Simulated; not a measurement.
The numbers below are computed, except where a source is named.
Rf3+, 101 electrons, occupied as [Xe] 4f14 5d10 5f14 6s1 6p6 7s1 6f1 (not the ground configuration).

Level of theory: non-relativistic Kohn-Sham, r2SCAN, spin-polarised, spherical densities, point nucleus; open shells are filled with parallel spins first (spin-orbit coupling, left out, can overturn this in heavy ions); meta-GGA in the generalised Kohn-Sham scheme; relativity is left out, which matters for an element this heavy (a radial shooting solver on a logarithmic mesh with Libxc functionals).

Energy parts (hartree):
part                       energy
total                 -34337.9863
kinetic                34331.9756
electron-nucleus      -81351.2796
Hartree                13213.7284
exchange-correlation    -532.4107

Orbitals (lengths in bohr, moments of r in powers of bohr):
orbital  occ.  eigenvalue (hartree)       <r^4>
1s up       1             -4767.709   2.001e-07
1s down     1             -4767.706   2.001e-07
2s up       1             -850.0435  0.00003068
2s down     1             -850.0420  0.00003068
2p up       3             -825.5944  0.00001889
2p down     3             -825.5927  0.00001889
3s up       1             -224.3029   0.0009490
3s down     1             -224.3019   0.0009490
3p up       3             -212.0399   0.0008134
3p down     3             -212.0385   0.0008134
3d up       5             -189.1458   0.0005062
3d down     5             -189.1443   0.0005062
4s up       1             -61.41780     0.01666
4s down     1             -61.41489     0.01665
4p up       3             -55.48225     0.01671
4p down     3             -55.47910     0.01671
4d up       5             -44.36751     0.01632
4d down     5             -44.36425     0.01631
4f up       7             -28.82358     0.01412
4f down     7             -28.82051     0.01412
5s up       1             -14.84492      0.2620
5s down     1             -14.83655      0.2615
5p up       3             -12.35337      0.3042
5p down     3             -12.34490      0.3032
5d up       5              -7.89338      0.4419
5d down     5              -7.88318      0.4386
6s up       1              -3.14529       6.114
6s down     0              -3.08569       6.167
5f up       7              -2.47172       1.437
5f down     7              -2.45157       1.399
6p up       3              -2.40014       9.116
6p down     3              -2.34530       9.056
6d up       0              -1.27310       28.45
6d down     0              -1.21358       25.68
7s up       1              -0.98671       144.2
7s down     0              -0.86899       148.5
7p up       0              -0.79595       229.5
6f up       1              -0.47372       398.0

The highest occupied level is 6f up at -12.890 eV. The configuration is held as typed, so some empty levels lie below it. The electron density at the nucleus is 8.15e+05 e/bohr^3. The spin density at the nucleus is 170.2 e/bohr^3 (1s 0.6, 2s 0.2, 3s 0.2, 4s 0.1, 5s 0.4, 6s 142.2, 7s 26.5).

Cost: the run behind this took 0.31 s (wall time) on one thread (processor not recorded).
